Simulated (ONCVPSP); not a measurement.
# curium (Cm) ONCV: all-electron and pseudo phase curves

```json
{
  "Element": "Cm (Z = 96)",
  "Generator": "ONCVPSP 4.0.1",
  "Type": "optimised norm-conserving Vanderbilt (ONCV)",
  "Functional": "PBE",
  "Relativity": "scalar-relativistic",
  "Frozen core": "[Xe] 4f14",
  "Valence charge": "28",
  "Reference configuration": "5d10 5f7 6s2 6p6 (charge +3)",
  "Partial waves": "6s: rc 2.10 bohr, ncon 3, nbas 6, qcut 6.9 1/bohr, 3 projectors, debl 0.8 Ha; 6p: rc 2.10 bohr, ncon 3, nbas 6, qcut 5.7 1/bohr, 2 projectors, debl 1.2 Ha; 5d: rc 0.75 bohr, ncon 4, nbas 9, qcut 14.6 1/bohr, 3 projectors, debl 0.8 Ha; 5f: rc 0.95 bohr, ncon 5, nbas 9, qcut 10.5 1/bohr, 2 projectors, debl 2.4 Ha",
  "Local potential": "polynomial inside 0.65 bohr (lpopt 3, dvloc0 0 Ha)",
  "Core correction": "Teter function, fcfact 4.75, rcfact 1.35"
}
```

In the s channel the program set the typed energies aside and used -2.944, 0.050, 0.850 Ha. In the p channel the program set the typed energies aside and used -1.825, 0.250 Ha. In the d channel the program set the typed energies aside and used -5.330, 0.250, 1.050 Ha.

The phase is arctan(r·R′/R) of the radial function R(r), unwrapped; energies in Ha, scanned from -7 to 5 Ha. A pole is an energy at which the radial function vanishes at the test radius. The pseudo phase is shifted by a multiple of π to meet the all-electron one at the reference energy, and phase errors are pseudo minus all-electron; the curves can meet again beyond the range given. Levels narrower than the energy grid can be missing from the lists of poles.

Q: For each channel, where are the poles, and over which energies does the pseudopotential scatter like the atom?

A:

```json
{"channel": "s", "radius (bohr)": "2.13", "reference energy (Ha)": "-2.94", "poles, all-electron": "-2.64, 3.61", "poles, pseudo": "-2.64, 3.60, 4.12", "unbroken range about the reference energy with phases within 0.05 rad": "below 4.0", "phase error 1 Ha above the reference energy (rad)": "-0.000"}
{"channel": "p", "radius (bohr)": "2.13", "reference energy (Ha)": "-1.82", "poles, all-electron": "-1.08", "poles, pseudo": "-1.08, 4.28", "unbroken range about the reference energy with phases within 0.05 rad": "below 4.1", "phase error 1 Ha above the reference energy (rad)": "-0.000"}
{"channel": "d", "radius (bohr)": "0.76", "reference energy (Ha)": "-5.33", "poles, all-electron": "none", "poles, pseudo": "none", "unbroken range about the reference energy with phases within 0.05 rad": "the whole range", "phase error 1 Ha above the reference energy (rad)": "+0.000"}
{"channel": "f", "radius (bohr)": "0.97", "reference energy (Ha)": "-1.13", "poles, all-electron": "none", "poles, pseudo": "none", "unbroken range about the reference energy with phases within 0.05 rad": "the whole range", "phase error 1 Ha above the reference energy (rad)": "+0.000"}
```

Note: ghosts flagged at negative energy: s at -953.0 eV, p at -504.7 eV, d at -738.0 eV; GHOST(+) flagged for s at 111.2 eV, p at 136.1 eV. A true bound ghost makes a file unfit for plane-wave use.

Phases in the p channel:

```json
{"E (Ha)": "-6.96", "all-electron": "1.398", "pseudo": "1.397"}
{"E (Ha)": "-6.32", "all-electron": "1.383", "pseudo": "1.382"}
{"E (Ha)": "-5.68", "all-electron": "1.363", "pseudo": "1.363"}
{"E (Ha)": "-5.04", "all-electron": "1.336", "pseudo": "1.336"}
{"E (Ha)": "-4.40", "all-electron": "1.295", "pseudo": "1.295"}
{"E (Ha)": "-3.76", "all-electron": "1.223", "pseudo": "1.223"}
{"E (Ha)": "-3.12", "all-electron": "1.055", "pseudo": "1.055"}
{"E (Ha)": "-2.48", "all-electron": "0.264", "pseudo": "0.263"}
{"E (Ha)": "-1.84", "all-electron": "-1.239", "pseudo": "-1.239"}
{"E (Ha)": "-1.20", "all-electron": "-1.542", "pseudo": "-1.542"}
{"E (Ha)": "-0.56", "all-electron": "-1.675", "pseudo": "-1.675"}
{"E (Ha)": "0.08", "all-electron": "-1.800", "pseudo": "-1.800"}
{"E (Ha)": "0.72", "all-electron": "-2.022", "pseudo": "-2.023"}
{"E (Ha)": "1.36", "all-electron": "-2.818", "pseudo": "-2.832"}
{"E (Ha)": "2.00", "all-electron": "-4.094", "pseudo": "-4.116"}
{"E (Ha)": "2.64", "all-electron": "-4.432", "pseudo": "-4.450"}
{"E (Ha)": "3.28", "all-electron": "-4.554", "pseudo": "-4.578"}
{"E (Ha)": "3.92", "all-electron": "-4.620", "pseudo": "-4.660"}
{"E (Ha)": "4.56", "all-electron": "-4.665", "pseudo": "-4.782"}
```

Time and hardware: the ONCVPSP run behind this needed 12 s (wall time) on one thread (processor not recorded).
